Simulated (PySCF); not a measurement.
From a computed spectrum to the compound

A species of 7 atoms with charge 0 has these harmonic modes (BP86, small Gaussian bases with core potentials, PySCF 2.14.0):

```tsv
cm⁻¹	km/mol	symmetry
-16	–	a2''
54	9.1	e'
54	9.1	e'
111	3.6	a2''
117	0.0	e''
117	0.0	e''
128	0.0	a2'
182	0.5	e'
182	0.5	e'
405	0.0	a1'
418	162.6	e'
418	162.6	e'
2030	685.8	e'
2030	685.8	e'
2052	0.0	a1'
```

(1) Which species is it, and in which structure?

## Answers

(1) Tm(NC)3 (singlet in the valence; each metal's 4f electrons, 12 of them, lie in its core potential, out of spins and levels):
```xyz
7

Tm    0.0000    0.0000    0.0000
N     2.1689    0.0000    0.0000
C     3.3695    0.0000    0.0000
N    -1.0845    1.8783    0.0000
C    -1.6848    2.9181    0.0000
N    -1.0844   -1.8783    0.0000
C    -1.6847   -2.9181    0.0000
```
 Negative wavenumbers this small are taken as noise. An lcecp potential fixes the number of 4f electrons, so in runs with it no electron can move into or out of that shell.
 Other answers can fit too; this one was computed.

Cost: the PySCF run behind this (7 atoms in its input) took 90 s (wall time) on 2 threads of Intel Xeon at 2.7 GHz. The host was shared with other jobs.
